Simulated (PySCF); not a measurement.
What settings do to a single point of Yb(CH3)3

The sound run of Yb(CH3)3 (singlet in the valence; each metal's 4f electrons, 13 of them, lie in its core potential, out of spins and levels) uses PySCF 2.14.0, RKS r2SCAN, Yb lcecp-1-SVP with ECP59, C def2-SVP, H def2-SVP; non-relativistic Hamiltonian with scalar-relativistic core potentials where named; density fitting; no spin-orbit coupling, grid (50, 194), threshold 1e-8 Eh and 55 cycles, at the relaxed geometry:

```xyz
13

Yb    0.0000    0.0000   -0.8139
C     2.1570   -0.0211    0.0438
H     2.9373    0.4801   -0.5653
H     2.1452    0.5190    1.0134
H     2.5331   -1.0401    0.2637
C    -1.0602    1.8785    0.0438
H    -1.8844    2.3037   -0.5653
H    -1.5220    1.5983    1.0134
H    -0.3658    2.7138    0.2637
C    -1.0968   -1.8574    0.0438
H    -1.0528   -2.7838   -0.5653
H    -0.6231   -2.1173    1.0134
H    -2.1673   -1.6737    0.2637
```

There Yb1 has a Mulliken charge of 1.04 e and the dipole about the centre of mass is 4.15 D. Each run below changes one thing and starts from free metal ions and neutral atoms unless it says otherwise; with 55 cycles, smearing, a level shift and second-order steps follow where DIIS fails, and their cycles count. Energy shifts count from the sound run. On f atoms grids over 110 angular points are at least (60, 302).

| change | outcome | cycles | energy shift (eV) | largest force component (eV/Å) | charge on Yb1 (e) | dipole about the centre of mass (D) |
| --- | --- | --- | --- | --- | --- | --- |
| all coordinates × 1.05 | converged | 8 | 0.61 | 1.49 | 1.08 | 4.45 |
| grid (15, 26) | converged | 8 | 1.29 | 0.92 | 1.19 | 4.16 |
| cycle limit 3 | not converged | 3 | – | – | – | – |
| start from a density of up to 30 smeared cycles (not counted) | converged | 7 | 0.0000 | 0.02 | 1.04 | 4.15 |

How does the run with this change end: threshold 1e-06?

outcome converged, cycles 7, energy shift (eV) 0.0000, largest force component (eV/Å) 0.02, charge on Yb1 (e) 1.04, dipole about the centre of mass (D) 4.15.

Unsound on purpose, so not properties of the compound: grid (15, 26).

Forces carry noise of the integration grid, about 0.01 to 0.03 eV/Å.

No frequency check is given that shows the relaxed geometry to be a minimum. An lcecp potential fixes the number of 4f electrons, so in runs with it no electron can move into or out of that shell.

Time and hardware: 7 timed runs behind this (inputs of 13 atoms; 1 unconverged or failed) lasted 3 s to 4 min of wall time each (median 9.8 s), on 2 threads of Arm Neoverse V1. The hosts were shared with other jobs.
